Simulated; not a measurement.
A set of 12 reactions (group exchange), with CCSD(T)/CBS values in kJ/mol:

| reaction | ΔE |
| --- | --- |
| `C#CB(O)F` + `N#CCBr` → `C#CBO` + `N#CC(F)Br` | 249.3 |
| `N=COC[SeH]` + `OC(F)[SiH3]` → `OC(F)([SiH3])[SeH]` + `COC=N` | -19.9 |
| `N[SiH]([SiH3])BF` + `N[CH2][ZnH]` → `N[CH]([SiH3])[ZnH]` + `N[SiH2]BF` | 8.8 |
| `N/C(Cl)=[CH]/[GeH3]` + `C=S` → `S=[CH][GeH3]` + `C=C(N)Cl` | 8.4 |
| `C=C[Si](C)(F)Cl` + `CC(C)(C)[O][AlH2]` → `C[Si](F)(Cl)[O][AlH2]` + `C=CC(C)(C)C` | -175.8 |
| `[F][Ga]([F])[SeH]` + `C[O][GaH2]` → `C[O][GaH][SeH]` + `[F][GaH][F]` | -15.0 |
| `O=C[O][SnH3]` + `C[SiH3]` → `C[SiH2]C=O` + `[OH][SnH3]` | 84.3 |
| `C/[C]([AlH2])=C\F` + `[AlH2][O][SiH3]` → `[AlH2][O][SiH2][AlH2]` + `C/C=C\F` | 28.1 |
| `CB([SiH3])CCl` + `O[SiH3]` → `O[SiH2]CCl` + `CB[SiH3]` | 12.1 |
| `[CH3][GeH]([Cl])[CH]=O` + `CC(=N)[SeH]` → `[CH3][GeH]([Cl])[SeH]` + `CC(=N)C=O` | -104.4 |
| `B[As](C)[SiH3]` + `[SiH3][O][AlH][SiH3]` → `[BH2][Al]([SiH3])[O][SiH3]` + `C[AsH][SiH3]` | 74.0 |
| `C[Si](F)([SiH3])S` + `FC1N[SiH2]1` → `FC1([SiH3])N[SiH2]1` + `C[SiH](F)S` | 3.9 |

Isolated molecules relaxed with PBE0-D4/def2-TZVP; ΔE leaves out vibrations. CBS: MP2 limit from def2 TZ/QZ plus the TZ coupled-cluster correction, frozen cores. This one scheme is used for every species. Double bonds are as drawn, so ΔE can hold a change between cis and trans. Functionals use def2-TZVPP. B3LYP here is the variant with VWN-RPA as its local correlation; programs differ in this. Elements past krypton have def2 core potentials. For As, Br, Ga, Ge, Se, Sn outer-core shells are correlated without core-valence functions, which leaves a few kJ/mol of doubt a bond. Scalar relativity is left out up to krypton. Each species was taken in one conformer, which may not be the lowest. Close contacts that the SMILES don't draw, and that count in the energies: Cl···B 2.32 Å in `CB([SiH3])CCl`; H···B 1.36 Å in `B[As](C)[SiH3]`.

Question: Give the mean, mean absolute and largest difference (level minus CCSD(T)/CBS, kJ/mol) for: PBE-D4, r2SCAN-D4, ωB97X-V, ωB97M-V, B2PLYP, PBE, r2SCAN, B3LYP, MP2/def2-TZVPP, SCS-MP2/def2-TZVPP, CCSD/def2-TZVPP, CCSD(T)/def2-TZVPP, SCS-MP2/def2-QZVPP, CCSD/CBS(def2). (Estimate.)

Answer: The calculation gave: 
```
             level  mean  mean absolute  largest
            PBE-D4   4.5           10.5     20.8
         r2SCAN-D4   3.3            5.6     14.4
           ωB97X-V   0.4            4.1      9.1
           ωB97M-V   0.7            2.8      6.6
            B2PLYP   0.3            3.0     -8.8
               PBE   3.8            9.9     19.5
            r2SCAN   3.1            5.5     14.1
             B3LYP  -0.8            6.3    -18.6
    MP2/def2-TZVPP   2.6            5.7     15.3
SCS-MP2/def2-TZVPP   0.2            3.7      9.5
   CCSD/def2-TZVPP  -0.6            2.9    -16.2
CCSD(T)/def2-TZVPP   1.0            1.9      4.6
SCS-MP2/def2-QZVPP  -0.5            3.1      9.2
    CCSD/CBS(def2)  -1.6            2.7    -12.0
```

The largest T1 diagnostic in the set is 0.017, for `O=C[O][SnH3]` (customary mark 0.02).

CCSD(T)/CBS is a level of theory with its own doubt, and the functionals carry their triple-zeta basis error, so these figures describe this set and don't rank the functionals.

Wall-clock times of runs on species here (4 to 18 atoms): PBE-D4/def2-TZVPP single point (48 runs), 0.65 to 8 s each on 2 to 4 threads, plus one NVIDIA H100 GPU for 3 of the runs; r2SCAN-D4/def2-TZVPP single point (48 runs), 1.2 to 15 s each on 2 to 4 threads, plus one NVIDIA H100 GPU for 3 of the runs; B97M-V/def2-TZVPP single point (33 runs), 2 to 18 s each on 2 to 4 threads, plus one NVIDIA H100 GPU for 2 of the runs; MP2/def2-QZVPP single point (41 runs), 4.2 to 52 s each on 2 to 4 threads, plus one NVIDIA H100 GPU for 3 of the runs; PBE0-D4/def2-TZVP relaxation (48 runs), 2.9 s to 4.5 min each on 2 to 4 threads, plus one NVIDIA H100 GPU for 3 of the runs; PBE0-D4/def2-TZVP vibrational analysis (31 runs), 9 s to 2.9 min each on 2 to 4 threads. They ran on various AMD EPYC, Arm Neoverse and Intel Xeon processors (where recorded). Some hosts and some GPUs were shared, so the times are rough. The program was a development build.
